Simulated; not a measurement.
Calculated with an electronic-structure code (gas phase, PBE0-D4/def2-TZVP geometries, no zero-point term in ΔE). CCSD(T)/CBS is the MP2 limit (def2-TZVPP, def2-QZVPP) plus CCSD(T) − MP2 in def2-TZVPP, frozen cores. This one scheme is used for every species. DFT in def2-TZVPP. One conformer a species, not always the lowest.

Consider the substitution at a C–F bond: `OC(O)F` + `N[SiH3]` → `OC(O)N[SiH3]` + H–F.

```json
{"level": "PBE-D4", "ΔE (kJ/mol)": "9.9"}
{"level": "r2SCAN-D4", "ΔE (kJ/mol)": "16.1"}
{"level": "PBE0-D4", "ΔE (kJ/mol)": "9.0"}
{"level": "ωB97X-V", "ΔE (kJ/mol)": "13.9"}
{"level": "PBE0", "ΔE (kJ/mol)": "14.6"}
{"level": "HF/def2-TZVPP", "ΔE (kJ/mol)": "28.8"}
{"level": "MP2/def2-TZVPP", "ΔE (kJ/mol)": "-1.0"}
{"level": "MP2/CBS(def2)", "ΔE (kJ/mol)": "-5.0"}
```

(1) What does CCSD(T)/CBS give? (Estimate.)

Largest T1 diagnostic among the species: 0.011.

Results:

(1) The program gave: +1.2 kJ/mol. The listed levels differ from it by 8.7, 14.9, 7.8, 12.7, 13.4, 27.6, -2.2, -6.2 kJ/mol.

The D4 term adds −9.9 kJ/mol with B3LYP and −5.6 kJ/mol with PBE0; it sums over pairs of atoms, weighted by their polarisabilities, and B3LYP, whose exchange is more repulsive, gets the larger term. In def2-TZVPP, CCSD(T) changes the Hartree–Fock value by −23.6 kJ/mol (the triples alone add −2.5 kJ/mol) and MP2 changes it by −29.8 kJ/mol.

B3LYP here is the variant with VWN-RPA as its local correlation; programs differ in this.

CCSD(T)/CBS has its own doubt, a few kJ/mol and more with outer-core shells, so smaller differences from it don't rank the levels.

Wall times of runs on species here (2 to 12 atoms): PBE-D4/def2-TZVPP single point (4 runs), 0.2 to 2.9 s each; wB97X-V/def2-TZVPP single point (4 runs), 0.4 to 8 s each; PBE0-D4/def2-TZVP vibrational analysis (3 runs), 1.2 to 60 s each; CCSD(T)/def2-QZVPP single point (2 runs), 0.75 to 49 s each. They ran on 2 to 4 threads of Arm Neoverse V1 or Arm Neoverse V2 (where recorded). Some hosts were shared with other jobs. The program was a development build.
